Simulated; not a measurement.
Consider the formal exchange of groups at the Al–N bond: `[CH3][Al]([CH3])[NH2]` + CH₃SH → `[CH3][Al]([CH3])[CH2]S` + NH₃.

Computed with an electronic-structure code on PBE0-D4/def2-TZVP structures; ΔE is electronic, products minus reactants. CBS: MP2 limit from def2 TZ/QZ plus the TZ coupled-cluster correction, frozen cores. This one scheme is used for every species. Functionals use def2-TZVPP. Each species was taken in one conformer, which may not be the lowest. Close contacts that the SMILES don't draw, and that count in the energies: S···Al 2.52 Å in `[CH3][Al]([CH3])[CH2]S`.

(1) Is it downhill or uphill in electronic energy at CCSD(T)/CBS, and by how much? (Best estimate.)

(2) What do these levels give: LDA (SPW92), B97M-V, PBE0-D4, r2SCANh-D4, ωB97X-V, r2SCAN0, CAM-B3LYP, HF/def2-SVP, CCSD(T)/def2-SVP, HF/def2-TZVPP, MP2/def2-TZVPP, HF/def2-QZVPP? (An estimate is asked.)

Largest T1 diagnostic among the species: 0.010.

Results:

(1) Computed: Uphill: ΔE = +0.83 eV.

(2) The calculation gave: LDA (SPW92) 0.73, B97M-V 0.83, PBE0-D4 0.76, r2SCANh-D4 0.79, ωB97X-V 0.85, r2SCAN0 0.83, CAM-B3LYP 0.99, HF/def2-SVP 1.10, CCSD(T)/def2-SVP 0.90, HF/def2-TZVPP 1.11, MP2/def2-TZVPP 0.82, HF/def2-QZVPP 1.12 eV.

The D4 term adds −0.09 eV with B3LYP and −0.05 eV with PBE0; it sums over pairs of atoms, weighted by their polarisabilities, and B3LYP, whose exchange is more repulsive, gets the larger term. In def2-TZVPP, CCSD(T) changes the Hartree–Fock value by −0.28 eV (the triples alone add −0.06 eV) and MP2 changes it by −0.29 eV.

B3LYP here is the variant with VWN-RPA as its local correlation; programs differ in this.

Wall-clock times of runs on species here (4 to 14 atoms): PBE0-D4/def2-TZVPP single point (4 runs), 0.35 to 4.2 s each; B97M-V/def2-TZVPP single point (4 runs), 0.9 to 12 s each; PBE0-D4/def2-TZVP relaxation (4 runs), 2.4 to 58 s each; PBE0-D4/def2-TZVP vibrational analysis (4 runs), 7.5 s to 3.8 min each. They ran on 2 to 4 threads of various AMD EPYC, Arm Neoverse and Intel Xeon processors. The hosts were shared with other jobs. The program was a development build.
